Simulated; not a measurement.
Total energies of In(H2S)Me3 (C₃H₁₁InS) from the program at PBE0-D4/def2-TZVP, gas phase (1 Eh = 27.2114 eV = 2625.5 kJ/mol). The reference geometry is relaxed at r2SCAN-D4/def2-SVP.

```csv
state,geometry,energy (Eh)
charge 0 singlet,reference,-709.02471
charge 1 doublet,reference,-708.71279
charge 1 doublet,relaxed at r2SCAN-D4/def2-SVP,-708.74811
free In atom (doublet),–,-190.11398
free S atom (triplet),–,-397.97371
free H atom (doublet),–,-0.50104
free C atom (triplet),–,-37.80537
```

In the def2 sets In takes a core potential; there is no spin–orbit coupling.

(1) Work out the vertical ionisation energy to the doublet.

(2) How much does the charge 1 doublet relax, and what is the adiabatic ionisation energy?

(3) What is the binding energy per atom against free atoms?

(1) E(charge 1 doublet) − E(charge 0 singlet) = -708.71279 − (-709.02471) = 0.31192 Eh = 8.49 eV. For comparison, −ε of the highest occupied level is 6.70 eV at this level, 1.79 eV less.

(2) Relaxation: -708.71279 − (-708.74811) = 0.03532 Eh = 0.96 eV. Adiabatic ionisation energy: 0.27660 Eh = 7.53 eV, without zero-point energy. 

(3) Atoms: 1 × (-190.11398) + 1 × (-397.97371) + 11 × (-0.50104) + 3 × (-37.80537) = -707.01524 Eh. Binding: -707.01524 − (-709.02471) = 2.00947 Eh = 54.68 eV, or 3.42 eV for each of 16 atoms (no zero-point energy, no counterpoise term).

Cost: 3 timed runs behind this (PBE0-D4/def2-TZVP single point; inputs of 16 atoms) needed 7 to 33 s of wall time each, on 2 threads of AMD EPYC 7R13. Launch command: `dft run in.yaml --threads 2 --pin off --events-out ev --progress --plain --max-ram 32768MiB --backend cpu`. The hosts were shared, so the times are rough. The program was a development build.
